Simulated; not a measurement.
Neutral meitnerium, configuration [Rn] 5f14 6d7 7s2 (a chosen configuration; the ground configuration is not known).

All-electron calculation, scalar-relativistic Kohn-Sham, PBE, spin-polarised, spherical densities, point nucleus; open shells are filled with parallel spins first (spin-orbit coupling, left out, can overturn this in heavy ions). Program: a radial shooting solver on a logarithmic mesh with Libxc functionals.

Energy parts (eV):
total: -1189200.68
kinetic: 1561070.55
electron-nucleus: -3159320.91
Hartree: 426718.18
exchange-correlation: -17668.51

Orbitals (lengths in bohr, moments of r in powers of bohr):
orbital  occ.  eigenvalue (eV)       <r^4>   <1/r>
1s down     1        -179639.8   7.250e-08   178.3
1s up       1        -179639.8   7.250e-08   178.3
2s up       1        -36086.42   9.008e-06   41.93
2s down     1        -36086.34   9.007e-06   41.93
2p up       3        -27447.98  0.00001058   30.22
2p down     3        -27447.90  0.00001058   30.22
3s up       1        -9586.869   0.0003206   14.97
3s down     1        -9586.838   0.0003206   14.97
3p up       3        -7277.374   0.0004642   11.81
3p down     3        -7277.343   0.0004642   11.81
3d up       5        -5830.431   0.0003717   10.68
3d down     5        -5830.373   0.0003717   10.68
4s up       1        -2690.155    0.006035   6.535
4s down     1        -2690.087    0.006035   6.535
4p up       3        -1944.006    0.009647   5.345
4p down     3        -1943.947    0.009646   5.345
4d up       5        -1392.948     0.01175   4.792
4d down     5        -1392.876     0.01175   4.792
4f up       7        -869.5056     0.01092   4.439
4f down     7        -869.4364     0.01092   4.439
5s up       1        -673.9444     0.08975   3.074
5s down     1        -673.7782     0.08976   3.074
5p up       3        -428.6243      0.1634   2.521
5p down     3        -428.4816      0.1634   2.521
5d up       5        -231.0208      0.2889   2.144
5d down     5        -230.8837      0.2882   2.145
6s up       1        -113.3247       1.732   1.364
6s down     1        -112.6665       1.707   1.369
6p up       3         -51.0506       4.717   1.036
5f up       7         -49.9254      0.8778   1.677
6p down     3         -49.7608       4.638   1.043
5f down     7         -49.6164      0.8575   1.681
7s up       1          -8.7139       99.35  0.4804
7s down     1          -7.4911       117.1  0.4647
6d up       5          -6.5280       39.69  0.6591
6d down     2          -4.9353       48.89  0.6487

The highest occupied level is 6d down at -4.935 eV. Summed over all electrons, <r^2> = 81.77 bohr^2, which gives a Langevin (diamagnetic) susceptibility term of -64.8 x 10^-6 cm^3/mol. The density falls to 0.001 e/bohr^3 at r = 4.53 bohr. Spin moment in Bohr magnetons: 3.

The calculation behind this took 0.55 s of wall time on one thread (processor not recorded).
